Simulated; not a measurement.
Gas-phase electronic energies from the program, PBE0-D4/def2-TZVP geometries. CBS: MP2 limit from def2 TZ/QZ plus the TZ coupled-cluster correction, frozen cores. Double bonds are as drawn, so ΔE can hold a change between cis and trans. DFT in def2-TZVPP. B3LYP here is the variant with VWN-RPA as its local correlation; programs differ in this. One conformer a species, not always the lowest.

`O/[C]([AlH2])=C\Cl` + `C=C(N)[SiH3]` → `C=C([SiH3])[NH][AlH2]` + `O/C=C\Cl`  (ligand exchange at the Al–C bond)

| level | ΔE (kJ/mol) | difference from CCSD(T)/CBS |
| --- | --- | --- |
| PBE-D4 | -79.9 | 7.3 |
| PBE0-D4 | -82.9 | 4.3 |
| B2PLYP | -85.9 | 1.3 |
| PBE | -77.7 | 9.5 |
| r2SCAN | -84.0 | 3.2 |
| PBE0 | -80.9 | 6.3 |
| B3LYP | -83.1 | 4.1 |
| MP2/def2-TZVPP | -89.1 | -1.9 |
| SCS-MP2/def2-TZVPP | -89.7 | -2.5 |
| CCSD/def2-TZVPP | -89.1 | -1.9 |
| CCSD(T)/def2-TZVPP | -88.4 | -1.2 |
| MP2/def2-QZVPP | -88.5 | -1.3 |
| SCS-MP2/def2-QZVPP | -89.0 | -1.8 |
| HF/CBS(def2) | -88.4 | -1.2 |
| MP2/CBS(def2) | -88.0 | -0.8 |
| CCSD/CBS(def2) | -88.0 | -0.8 |
| CCSD(T)/CBS | -87.2 | 0 |

Largest T1 diagnostic among the species: 0.013.

The D4 term adds −3.6 kJ/mol with B3LYP and −2.0 kJ/mol with PBE0; it sums over pairs of atoms, weighted by their polarisabilities, and B3LYP, whose exchange is more repulsive, gets the larger term. From PBE to PBE0 (25 % exact exchange), in def2-TZVPP and without D4, ΔE moves by −3.2 kJ/mol.

CCSD(T)/CBS has its own doubt, a few kJ/mol and more with outer-core shells, so smaller differences from it don't rank the levels.

Wall times of runs on species here (7 to 13 atoms): PBE-D4/def2-TZVPP single point (4 runs), 1.9 to 2.9 s each; MP2/def2-QZVPP single point (4 runs), 14 to 31 s each; PBE0-D4/def2-TZVP relaxation (4 runs), 19 to 33 s each; CCSD(T)/def2-TZVPP single point (4 runs), 45 s to 4.6 min each. They ran on 2 to 4 threads of various AMD EPYC and Arm Neoverse processors. The hosts were shared with other jobs. The program was a development build.
